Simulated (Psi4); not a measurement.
Psi4 was given this input:
```
memory 2 GB

molecule {
-1 1
Si    0.21403400    0.21403400    0.21403400
H    -0.64210100   -0.64210100    1.07016900
H    -0.64210100    1.07016900   -0.64210100
H     1.07016900   -0.64210100   -0.64210100
}

set {
  basis def2-sv(p)
}

energy('r2scan')
print_variables()
```

Question: What does this run give for the number of basis functions, nuclear repulsion energy, total energy?

Answer: 
The number of basis functions comes out as 24, the nuclear repulsion energy is 15.6437 Eh and the total energy is -7921.6131 eV.

A gas-phase anion may not be bound at this level; its values then depend on the basis.
